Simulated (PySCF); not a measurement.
A set of runs on `C(=C\C(F)F)/[C@H]1OC1`; the geometry of each is named by its level. Settings lines and outputs come from a driver script.

Species: C5H6F2O.
Atom-mapped SMILES: `[F:1][CH:2]([F:3])/[CH:4]=[CH:5]/[C@@H:6]1[CH2:7][O:8]1` (hydrogens: H9 on C2; H10 on C4; H11 on C5; H12 on C6; H13, H14 on C7)

Step 1: PBE0-D3(BJ)/def2-SVP geometry optimisation, gas phase (PySCF 2.14.0) (from the GFN2-xTB geometry)
```json
{"job": {"xc": "PBE0", "basis": "def2-SVP", "d3": "d3bj", "grid": 1, "kind": "geom"}, "charge": 0, "multiplicity": 1}
```
```
step   0  E = -468.14203516  max force = 0.016961
step   1  E = -468.14301014  max force = 0.004433
step   2  E = -468.14334833  max force = 0.003502
step   3  E = -468.14352772  max force = 0.002281
step   4  E = -468.14365257  max force = 0.000931
step   5  E = -468.14368540  max force = 0.000660
step   6  E = -468.14369299  max force = 0.000808
step   7  E = -468.14371043  max force = 0.000372
step   8  E = -468.14372976  max force = 0.000640
step   9  E = -468.14374331  max force = 0.000429
optimisation converged
```

Final energy -468.14374 Eh after 9 steps; dipole 1.83 D. Energies in Eh; «max force» is the largest Cartesian gradient component in Eh/bohr.

Time: 59 s wall. Hardware: one thread of an x86-64 server, no GPU, on a shared host.

Step 2: TDDFT wB97X-D/def2-SVPD, vertical, gas phase, core orbitals frozen in the response (PySCF 2.14.0, density-fitted response routines) (on the PBE0-D3(BJ)/def2-SVP geometry)
```json
{"job": {"kind": "uv", "xc": "wB97X-D", "basis": "def2-SVPD", "ip": true}, "charge": 0, "multiplicity": 1}
```
```
...
Static polarisability (au): isotropic 64.639, principal 52.523 59.384 82.011
Singlet excitations
state   eV       nm        f      main configurations
  1   6.7438    183.8   0.22489   H->L 0.65, H-1->L 0.30
  2   7.0355    176.2   0.21656   H-1->L 0.65, H->L 0.31
  3   7.9206    156.5   0.00153   H-2->L 0.72, H-3->L 0.18
  4   8.0426    154.2   0.02663   H->L+1 0.82
  5   8.2846    149.7   0.01957   H->L+2 0.76
  6   8.4715    146.4   0.01933   H-1->L+1 0.41, H-1->L+4 0.21
  7   8.5088    145.7   0.03373   H-3->L 0.36, H-4->L 0.26, H-2->L 0.15
  8   8.6393    143.5   0.02433   H-1->L+2 0.29, H-1->L+1 0.26, H-1->L+5 0.09
  9   8.7653    141.4   0.03328   H->L+3 0.49, H->L+4 0.18
 10   8.8996    139.3   0.00714   H->L+4 0.37, H->L+3 0.20
Triplet excitations (Tamm-Dancoff, eV): 4.3095 6.7024 7.4647 7.6608
Vertical ionisation energy (delta-SCF) = 9.9677 eV
```

HOMO -9.71 eV, LUMO 1.13 eV; lowest singlet 6.74 eV; lowest triplet 4.31 eV (Tamm–Dancoff); mean polarisability 64.6 au.

Time: 2.4 min of wall time. Hardware: x86-64 server, one thread (shared host).

Step 3: delta-SCF UKS SCAN, pcX-2 on the ionised atom, pcseg-1 elsewhere, spin-free X2C (PySCF 2.14.0) (on the PBE0-D3(BJ)/def2-SVP geometry)
```json
{"job": {"kind": "xps"}, "charge": 0, "multiplicity": 1}
```
```
...
ground state, core basis on atom 0 (F), 173 functions
  E(ground) = -469.08753647 Eh
hole in F 1s of atom 0
  E(ion) = -443.61263447 Eh   <S^2> = 0.7569   hole on atom = 1.000   binding energy = 693.207 eV
ground state, core basis on atom 1 (C), 173 functions
  E(ground) = -469.04919438 Eh
hole in C 1s of atom 1
  E(ion) = -458.18388316 Eh   <S^2> = 0.7724   hole on atom = 1.000   binding energy = 295.660 eV
ground state, core basis on atom 2 (F), 173 functions
  E(ground) = -469.08839249 Eh
hole in F 1s of atom 2
  E(ion) = -443.62468673 Eh   <S^2> = 0.7576   hole on atom = 1.000   binding energy = 692.903 eV
ground state, core basis on atom 3 (C), 173 functions
  E(ground) = -469.04413022 Eh
hole in C 1s of atom 3
  E(ion) = -458.35980912 Eh   <S^2> = 0.7872   hole on atom = 1.000   binding energy = 290.735 eV
ground state, core basis on atom 4 (C), 173 functions
  E(ground) = -469.04330354 Eh
hole in C 1s of atom 4
  E(ion) = -458.34647410 Eh   <S^2> = 0.8229   hole on atom = 1.000   binding energy = 291.076 eV
ground state, core basis on atom 5 (C), 173 functions
  E(ground) = -469.04519404 Eh
hole in C 1s of atom 5
  E(ion) = -458.28873691 Eh   <S^2> = 0.7789   hole on atom = 1.000   binding energy = 292.698 eV
ground state, core basis on atom 6 (C), 173 functions
  E(ground) = -469.04426038 Eh
hole in C 1s of atom 6
  E(ion) = -458.29712885 Eh   <S^2> = 0.7790   hole on atom = 1.000   binding energy = 292.444 eV
ground state, core basis on atom 7 (O), 173 functions
  E(ground) = -469.06990182 Eh
hole in O 1s of atom 7
  E(ion) = -449.26788962 Eh   <S^2> = 0.7653   hole on atom = 1.000   binding energy = 538.840 eV
```

F1s of F1 693.21 eV; C1s of C2 295.66 eV; F1s of F3 692.90 eV; C1s of C4 290.74 eV; C1s of C5 291.08 eV; C1s of C6 292.70 eV; C1s of C7 292.44 eV; O1s of O8 538.84 eV. SCF cycles are left out; they run on a coarse grid, and E(ground) and E(ion) are re-evaluated on a finer one. The log counts atoms from 0, this text from 1.

Time: 95 s. Hardware: an x86-64 server with one thread, shared host.

Geometry of the electronic-property runs (PBE0-D3(BJ)/def2-SVP):
```
atom  x, y, z in Å
F1     2.561    0.277   -1.376
C2     2.338   -0.308   -0.178
F3     2.951    0.441    0.772
C4     0.881   -0.410    0.118
C5    -0.072   -0.069   -0.749
C6    -1.514   -0.163   -0.435
C7    -2.146    0.737    0.544
O8    -1.864   -0.607    0.854
H9     2.834   -1.297   -0.189
H10    0.613   -0.795    1.107
H11    0.198    0.300   -1.744
H12   -2.150   -0.551   -1.244
H13   -3.209    0.992    0.442
H14   -1.520    1.483    1.050
```

One conformer stands for the species.

wB97X-D is run here without its empirical dispersion term; that term would change no orbital, density or response property at a fixed geometry.
